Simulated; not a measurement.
Computed with an electronic-structure code on PBE0-D4/def2-TZVP structures; ΔE is electronic, products minus reactants. CCSD(T)/CBS adds triple-zeta CCSD(T) − MP2 to the extrapolated MP2 energy (def2 sets, frozen cores). This one scheme is used for every species. DFT in def2-TZVPP. def2 core potentials past Kr. For Se, Te outer-core shells are correlated without core-valence functions, which leaves a few kJ/mol of doubt a bond. Scalar relativity is left out up to krypton.

`C#CC=[Se]` + H₂Te → `[Se]=C[TeH]` + acetylene  (substitution at a C–C bond)

(1) Is it downhill or uphill in electronic energy at CCSD(T)/CBS, and by how much? (Best estimate.)

(2) What do these levels give: revPBE-D4, PBE0-D4, r2SCAN0-D4, HF/def2-TZVPP, CCSD/def2-TZVPP, MP2/def2-QZVPP? (Estimate.)

Largest T1 diagnostic among the species: 0.016.

Results:

(1) The calculation gave: Nearly level: ΔE = +2.2 kJ/mol.

(2) The calculation gave: revPBE-D4 12.7, PBE0-D4 16.3, r2SCAN0-D4 15.9, HF/def2-TZVPP 20.5, CCSD/def2-TZVPP 11.7, MP2/def2-QZVPP -0.2 kJ/mol.

At CCSD(T), def2-SVP lies +29.1 kJ/mol from the extrapolated value and def2-TZVPP +7.7 kJ/mol. The D4 term adds −3.3 kJ/mol with B3LYP and −1.5 kJ/mol with PBE0; it sums over pairs of atoms, weighted by their polarisabilities, and B3LYP, whose exchange is more repulsive, gets the larger term. From BLYP to BHLYP (50 % exact exchange), in def2-TZVPP and without D4, ΔE moves by +5.2 kJ/mol.

B3LYP here is the variant with VWN-RPA as its local correlation; programs differ in this.

Wall times of runs on species here (3 to 6 atoms): revPBE-D4/def2-TZVPP single point (4 runs), 0.3 to 2.1 s each; CCSD(T)/def2-SVP single point (4 runs), 0.25 to 4.2 s each; PBE0-D4/def2-TZVP relaxation (4 runs), 1.4 to 22 s each; PBE0-D4/def2-TZVP vibrational analysis (4 runs), 1.5 to 85 s each. They ran on 2 threads of Arm Neoverse V1 or Arm Neoverse V2 (where recorded). Some hosts were shared with other jobs. The program was a development build.
